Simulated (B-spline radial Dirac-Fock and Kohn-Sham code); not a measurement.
Photoemission from Bk at 1220 eV, detector at θ = 54.7°, φ = 0°

System: the Bk atom in the configuration [Rn] 5f9 7s2. Model: Dirac-Hartree-Slater photoionisation with a Latter tail; cross sections with all multipoles, angular parameters from the dipole term and its interference with E2. Program: an atomic code on a B-spline grid. Thresholds are tabulated edges, those marked * orbital energies of the model. For linearly polarised light dσ/dΩ = σ/(4π) [1 + β P₂(cos θ) + (δ + γ cos²θ) sin θ cos φ], with θ from the polarisation vector and φ the angle between the beam and the projection of the electron momentum on the plane normal to the polarisation. The dipole factor is 1 + βP₂ and the non-dipole term is the rest of the bracket. Open shells are filled statistically over j.

Input of the calculation (task.json; shells as n, l, electrons):

```json
{"items": [{
  "Z": 97,
  "q": 0,
  "cfg": [[1, 0, 2], [2, 0, 2], [2, 1, 6], [3, 0, 2], [3, 1, 6], [3, 2, 10], [4, 0, 2], [4, 1, 6], [4, 2, 10], [4, 3, 14], [5, 0, 2], [5, 1, 6], [5, 2, 10], [5, 3, 9], [6, 0, 2], [6, 1, 6], [7, 0, 2]],
  "A": 247,
  "rrms": 5.8153,
  "do": "xps",
  "hv": [60, 106.0, 141.0, 289.0, 400, 420.0, 455.0, 582.0, 600, 625.0, 756.0, 800, 888.0, 894.0, 1070.0, 1220.0, 1230.0, 1960.0, 2984.4, 3020.0, 3690.0, 3980.0, 4000, 4460.0, 5200.0, 6000, 11200.0, 12000, 12100.0, 13400.0],
  "edges": {"K": 131556.0, "L1": 25256.0, "L2": 24371.0, "L3": 19435.0, "M1": 6545.0, "M2": 6138.0, "M3": 4976.0, "M4": 4353.0, "M5": 4127.0, "N1": 1748.0, "N2": 1558.0, "N3": 1249.0, "N4": 955.0, "N5": 898.0, "N6": 511.0, "N7": 495.0, "O1": 399.0, "O2": 326.0, "O3": 237.0, "O4": 130.0, "O5": 117.0}
}]}
```

Command: `python xray2_run.py task.json out`

```
subshell  threshold (eV)  σ (kb)      β      γ       δ  dipole factor  non-dipole term  dσ/dΩ (kb/sr)
   4d3/2           955.0     193  -0.16  -0.07   0.223          1.000           +0.164           17.9
   4d5/2           898.0     315   0.28   0.11   0.176          1.000           +0.175           29.5
   4f5/2           511.0     626   0.70  -0.05   0.023          1.001           +0.004           50.1
   4f7/2           495.0     805   0.74  -0.06   0.025          1.001           +0.006           64.5
      5s           399.0    14.3   1.37   0.70   0.005          1.001           +0.194           1.36
   5p1/2           326.0    11.2   0.93   0.65   0.018          1.001           +0.192           1.06
   5p3/2           237.0    47.7   1.03   0.36   0.019          1.001           +0.114           4.23
   5d3/2           130.0    50.7   0.79   0.19   0.012          1.001           +0.062           4.29
   5d5/2           117.0    76.9   1.13   0.16   0.007          1.001           +0.049           6.42
   5f5/2           9.29*    34.5   0.99   0.00   0.027          1.001           +0.021           2.81
   5f7/2           7.65*    43.1   1.01   0.00   0.029          1.001           +0.023           3.51
      6s          58.40*    3.29   1.45   0.65   0.002          1.001           +0.178          0.309
   6p1/2          37.02*    2.23   1.13   0.66  -0.004          1.001           +0.177          0.209
   6p3/2          24.13*    7.55   1.14   0.35   0.006          1.001           +0.100          0.661
      7s           5.42*   0.267   1.46   0.64   0.002          1.001           +0.176         0.0250
```
